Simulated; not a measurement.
Total energies of `OC1(S)NB1F`.

```tsv
atom	x (Å)	y (Å)	z (Å)
O1	-0.486	-0.051	-1.629
C2	-0.216	-0.057	-0.259
S3	-1.613	-0.841	0.599
N4	1.128	-0.501	0.040
B5	0.903	0.787	0.391
F6	1.444	1.853	0.929
H7	-1.318	0.413	-1.765
H8	-1.441	-0.220	1.776
H9	1.599	-1.383	-0.081
```

The species carries charge 0 and has multiplicity 1. Geometry: relaxed with PBE0-D4/def2-TZVP. It is one conformer, not always the lowest. Basis def2-TZVPP.

RPA on PBE orbitals: Hartree–Fock energy of these orbitals -690.66881 Eh, correlation -1.73810 Eh (frozen core).

```json
{"functional": "BLYP", "energy without D4 (Eh)": "-692.87715", "D4 term (kJ/mol)": "-44.8"}
{"functional": "PBE-QIDH", "energy without D4 (Eh)": "-692.35552", "D4 term (kJ/mol)": "–"}
```

Problem. Give the same for LDA (SPW92), PBE, revPBE, r2SCAN, B97M-V, PBE0, B3LYP, r2SCANh, r2SCAN0, HSE06 (plane-wave form), BHLYP, CAM-B3LYP, LC-ωPBE, ωB97X-V, ωB97M-V, B2PLYP. (Best estimate.)

Solution. The program gave:
```json
{"functional": "LDA (SPW92)", "energy without D4 (Eh)": "-689.34194", "D4 term (kJ/mol)": "–"}
{"functional": "PBE", "energy without D4 (Eh)": "-692.44866", "D4 term (kJ/mol)": "-20.0"}
{"functional": "revPBE", "energy without D4 (Eh)": "-692.77429", "D4 term (kJ/mol)": "-64.2"}
{"functional": "r2SCAN", "energy without D4 (Eh)": "-692.76698", "D4 term (kJ/mol)": "-4.8"}
{"functional": "B97M-V", "energy without D4 (Eh)": "-692.78166", "D4 term (kJ/mol)": "–"}
{"functional": "PBE0", "energy without D4 (Eh)": "-692.48508", "D4 term (kJ/mol)": "-16.7"}
{"functional": "B3LYP", "energy without D4 (Eh)": "-692.95793", "D4 term (kJ/mol)": "-32.3"}
{"functional": "r2SCANh", "energy without D4 (Eh)": "-692.74856", "D4 term (kJ/mol)": "-5.1"}
{"functional": "r2SCAN0", "energy without D4 (Eh)": "-692.72239", "D4 term (kJ/mol)": "-5.6"}
{"functional": "HSE06 (plane-wave form)", "energy without D4 (Eh)": "-692.46425", "D4 term (kJ/mol)": "-15.5"}
{"functional": "BHLYP", "energy without D4 (Eh)": "-692.79144", "D4 term (kJ/mol)": "-23.6"}
{"functional": "CAM-B3LYP", "energy without D4 (Eh)": "-692.84343", "D4 term (kJ/mol)": "-16.9"}
{"functional": "LC-ωPBE", "energy without D4 (Eh)": "-692.64317", "D4 term (kJ/mol)": "–"}
{"functional": "ωB97X-V", "energy without D4 (Eh)": "-692.78419", "D4 term (kJ/mol)": "–"}
{"functional": "ωB97M-V", "energy without D4 (Eh)": "-692.83428", "D4 term (kJ/mol)": "–"}
{"functional": "B2PLYP", "energy without D4 (Eh)": "-692.61107", "D4 term (kJ/mol)": "–"}
```

B3LYP takes the VWN-RPA correlation (the form of Gaussian; ORCA's B3LYP/G). HSE06 is the plane-wave form, built on full-range PBE exchange. The double hybrids freeze the cores in their second-order part.

LC-ωPBE has ω = 0.4 bohr⁻¹.

Wall-clock times of runs on this molecule (9 atoms): LC-wPBE/def2-TZVPP single point, 2.9 s; PBE0-D4/def2-TZVPP single point, 3.4 s; B97M-V/def2-TZVPP single point, 6.5 s; wB97M-V/def2-TZVPP single point, 10 s; PBE0-D4/def2-TZVP relaxation, 53 s; PBE0-D4/def2-TZVP vibrational analysis, 3 min. They ran on 4 threads of virtual AMD Turin. The hosts were shared, and the program was a development build.
